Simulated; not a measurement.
All-electron atom: Ar II in [Ne] 3s2 3p5.

All-electron calculation, scalar-relativistic Kohn-Sham, PBE, spin-polarised, spherical densities, point nucleus; open shells are filled with parallel spins first. Program: a radial shooting solver on a logarithmic mesh with Libxc functionals.

Energy parts (eV):
| part | energy |
|---|---|
| total | -14385.284 |
| kinetic | 14461.178 |
| electron-nucleus | -34109.043 |
| Hartree | 6090.331 |
| exchange-correlation | -827.750 |

Orbitals (lengths in bohr, moments of r in powers of bohr; <r^-3> diverges for s and p1/2; r(max) is where P^2 peaks):
orbital	occ.	eigenvalue (eV)	r(max)	<r^-3>	<r>	<r^4>
1s up	1	-3134.609	0.05606	-	0.08573	0.0002523
1s down	1	-3134.404	0.05606	-	0.08573	0.0002523
2s up	1	-310.9401	0.3385	-	0.4140	0.07421
2s down	1	-310.7605	0.3386	-	0.4139	0.07406
2p up	3	-243.9104	0.2808	126.9	0.3765	0.06576
2p down	3	-243.6503	0.2809	126.8	0.3765	0.06560
3s up	1	-37.2214	1.164	-	1.366	7.664
3s down	1	-36.0884	1.164	-	1.371	7.843
3p up	3	-22.6053	1.260	11.41	1.547	14.36
3p down	2	-21.5537	1.263	11.27	1.561	15.14

The highest occupied level is 3p down at -21.554 eV. For comparison, the ionisation energy in NIST's Atomic Spectra Database is 27.630 eV (measured). In exact Kohn-Sham theory the highest level is minus the ionisation energy, but local and semilocal functionals leave it too shallow, through self-interaction and a potential that decays too fast; potentials with the right tail come closer. Summed over all electrons, <r^2> = 20.08 bohr^2, which gives a Langevin (diamagnetic) susceptibility term of -15.9 x 10^-6 cm^3/mol.

Cost: the run behind this took 0.13 s of wall time on one thread (processor not recorded).
